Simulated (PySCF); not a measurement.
Al(H)2(F)(SH2) (AlFH₄S), SMILES S.[AlH2][F] (of its parts, which are bonded in the computed structure), neutral, multiplicity 1. Coordinates come from a B3LYP-D3(BJ)/def2-TZVP optimisation.

TDA-M06-2X/def2-SVPD run with PySCF puts the lowest singlet excitations at 6.67, 6.79, 7.21, 7.26, 7.35, 7.58 eV.

Question: What are the lowest excitation roots from ADC(2)/aug-cc-pVDZ run with PySCF? (The exact figures need the calculation; the answer reports its results.)

Answer: 7.15, 7.31, 7.36, 7.72, 8.06, 8.38 eV. S1 differs by 0.48 eV (second minus first; roots are paired by order, and the bases may differ).
